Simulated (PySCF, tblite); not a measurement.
A set of runs on `Clc1ncccp1`; the geometry of each is named by its level. Settings lines and outputs come from a driver script.

Compound: C4H3ClNP.
SMILES with atom numbers: `[Cl:1][c:2]1[n:3][cH:4][cH:5][cH:6][p:7]1` (hydrogens: H8 on C4; H9 on C5; H10 on C6)

Step 1: GFN2-xTB geometry optimisation, gas phase (tblite 0.8.0) (from a force-field or distance-geometry start)
```json
{"job": {"kind": "relax", "xc": "GFN2-xTB", "basis": "xTB"}, "charge": 0, "multiplicity": 1}
```
```
step      E/eV     max force
  0    -544.96900    3.044
  1    -545.23146    1.527
  2    -545.39846    1.234
...
 11    -545.59538    0.045
 12    -545.59559    0.038
 13    -545.59574    0.028
 14    -545.59580    0.014
 15    -545.59582    0.007
```

Energy lowered by 14.5 kcal/mol over 15 steps; largest atomic force 0.007 eV/Å at the end. «max force» is the largest atomic force in eV/Å.

Hardware: an Arm Neoverse V1 with one thread, on a shared host.

Step 2: GFN2-xTB harmonic vibrations, gas phase (tblite 0.8.0) (on the GFN2-xTB geometry)
```json
{"job": {"kind": "ir", "xc": "GFN2-xTB", "basis": "xTB"}, "charge": 0, "multiplicity": 1}
```
```
(table of modes left out)
```

24 modes from 110 to 3073 cm⁻¹ (unscaled, harmonic); zero-point energy 37.9 kcal/mol; all wavenumbers are real at this level.

Step 3: TDDFT wB97X-D/def2-SVPD, vertical, gas phase, core orbitals frozen in the response (PySCF 2.14.0, density-fitted response routines) (on the GFN2-xTB geometry)
```json
{"job": {"kind": "uv", "xc": "wB97X-D", "basis": "def2-SVPD", "nstates": 8, "ntriplets": 3}, "charge": 0, "multiplicity": 1}
```
```
...
Static polarisability (au): isotropic 90.107, principal 55.243 97.327 117.750
Singlet excitations
state   eV       nm        f      main configurations
  1   4.1773    296.8   0.00581   H-1->L 0.98
  2   4.6077    269.1   0.06742   H->L 0.71, H->L+1 0.15
  3   4.6508    266.6   0.00081   H-1->L+1 0.97
  4   5.0447    245.8   0.10691   H->L+1 0.63, H->L 0.22, H-2->L 0.11
  5   5.6396    219.8   0.00744   H-3->L 0.58, H-4->L 0.37
  6   6.0994    203.3   0.30051   H-2->L 0.76, H->L+1 0.15
  7   6.1684    201.0   0.00017   H-3->L+1 0.41, H-4->L 0.33, H-3->L 0.23
  8   6.2589    198.1   0.00599   H-4->L+1 0.44, H-3->L+1 0.23, H-4->L 0.21
Triplet excitations (Tamm-Dancoff, eV): 3.0860 3.7742 3.9639
```

HOMO -9.15 eV, LUMO -0.57 eV; lowest singlet 4.18 eV; lowest triplet 3.09 eV (Tamm–Dancoff); mean polarisability 90.1 au.

The run took about 70 s of CPU time (with the writing of density and orbital grids) (one thread, shared machine).

Geometry of the electronic-property runs (GFN2-xTB):
```
atom  x, y, z in Å
Cl1    3.2274   -0.7567    0.0300
C2     1.5296   -0.4280    0.0168
N3     1.2107    0.8312   -0.0723
C4    -0.0477    1.2327   -0.0922
C5    -1.1489    0.3920   -0.0223
C6    -1.0194   -0.9797    0.0770
P7     0.4891   -1.8400    0.1266
H8    -0.1766    2.3043   -0.1693
H9    -2.1365    0.8303   -0.0462
H10   -1.9189   -1.5816    0.1293
```

 (This holds for the electronic-property runs.)

Note: wB97X-D ran without an empirical dispersion term, which enters the total energy and its gradient alone.
